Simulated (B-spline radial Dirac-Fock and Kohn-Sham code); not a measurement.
## EELS cross sections of the Rh M1 edge

System: neutral rhodium in the configuration 1s2 2s2 2p6 3s2 3p6 3d10 4s2 4p6 4d8 5s1. Calculated with a B-spline atomic structure program, using the first Born approximation with generalised oscillator strengths from a Dirac-Hartree-Slater potential (longitudinal and transverse terms; continuum final states only, so no white lines or fine structure). The edge is taken at 628.1 eV (tabulated value).

Input file task.json (cfg lists n, l and occupation; rrms is the nuclear radius in fm):

```json
{"items": [{
  "Z": 45,
  "q": 0,
  "cfg": [[1, 0, 2], [2, 0, 2], [2, 1, 6], [3, 0, 2], [3, 1, 6], [3, 2, 10], [4, 0, 2], [4, 1, 6], [4, 2, 8], [5, 0, 1]],
  "A": 103,
  "rrms": 4.4945,
  "do": "eels",
  "beams": [[60, 5], [60, 10], [60, 100], [80, 10], [80, 100], [100, 10], [100, 20], [120, 5], [120, 20], [120, 50], [120, 100], [200, 5], [200, 100], [300, 100]],
  "edges": {"M1": 628.1}
}]}
```

Run with: `python xray2_run.py task.json out`

Generalised oscillator strength df/dE of the whole subshell in 10⁻³ per eV, against momentum transfer:

```
q (1/a₀)  1 eV above  15 eV above  125 eV above  300 eV above
  0.0400        1.14         1.10         0.905         0.693
  0.0695        1.14         1.10         0.905         0.693
   0.121        1.14         1.10         0.905         0.693
   0.210        1.14         1.10         0.906         0.694
   0.365        1.14         1.10         0.909         0.696
   0.634        1.13         1.10         0.916         0.701
    1.10        1.10         1.10         0.941         0.718
    1.91        1.01         1.08          1.02         0.769
    3.33       0.769        0.883          1.24         0.925
    5.78       0.469        0.472          1.29          1.25
    10.0       0.134        0.165         0.372         0.563
    17.5    0.000510     0.000712       0.00157       0.00346
    30.3    0.000392     0.000512      0.000643      0.000827
```

As q goes to zero the values tend to the optical oscillator strength. At 300 eV above the edge the largest value on this grid is at q = 5.78 per a₀; a free electron at rest would take up the loss of 928 eV at q = 8.26 per a₀, where the Bethe ridge forms once the loss is well above the edge energy.
